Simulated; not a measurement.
`BC([SiH3])[SiH2]Cl` and `B[CH]([SiH3])[ZnH]` differ in one atom or group.

PBE0-D4/def2-TZVP geometries, multiplicity 1. Each molecule was computed in one conformer, which needn't be the lowest.

Scalar relativity is left out up to krypton.

```
                                      property  `BC([SiH3])[SiH2]Cl`
       HOMO–LUMO gap (ωB97M-V/def2-TZVPP) / eV                 11.28
size of the dipole moment (PBE/def2-TZVPP) / D                  1.67
             HOMO energy (PBE/def2-TZVPP) / eV                 -7.38
         HOMO energy (ωB97M-V/def2-TZVPP) / eV                -10.90
           LUMO energy (B3LYP/def2-TZVPP) / eV                 -1.72
             LUMO energy (PBE/def2-TZVPP) / eV                 -2.50
```

Question: Give the same properties after the change, and the shifts. (Estimate.)

Answer: the program gave:
```tsv
property	`B[CH]([SiH3])[ZnH]`	shift
HOMO–LUMO gap (ωB97M-V/def2-TZVPP) / eV	10.11	-1.17
size of the dipole moment (PBE/def2-TZVPP) / D	1.29	-0.38
HOMO energy (PBE/def2-TZVPP) / eV	-6.88	0.50
HOMO energy (ωB97M-V/def2-TZVPP) / eV	-10.10	0.80
LUMO energy (B3LYP/def2-TZVPP) / eV	-1.87	-0.15
LUMO energy (PBE/def2-TZVPP) / eV	-2.51	-0.01
```

With PBE0 the HOMO rises by 0.71 eV and the LUMO falls by 0.13 eV, so the gap narrows by about 0.84 eV. PBE moves the HOMO by 0.50 eV and ωB97M-V by 0.80 eV. Dipoles are sizes alone; their direction can turn.

B3LYP here is the variant with VWN-RPA as its local correlation; programs differ in this.

Positive LUMOs are unbound, so they and the gaps depend on the basis.

Wall-clock times of runs on species here (11 to 13 atoms): PBE0-D4/def2-TZVPP single point (2 runs), 3.4 to 6 s each; wB97M-V/def2-TZVPP single point (2 runs), 12 to 21 s each; PBE0-D4/def2-TZVP relaxation (2 runs), 39 s to 2.7 min each. They ran on 4 threads of Arm Neoverse V1 or Arm Neoverse V2. The hosts were shared, and the program was a development build.
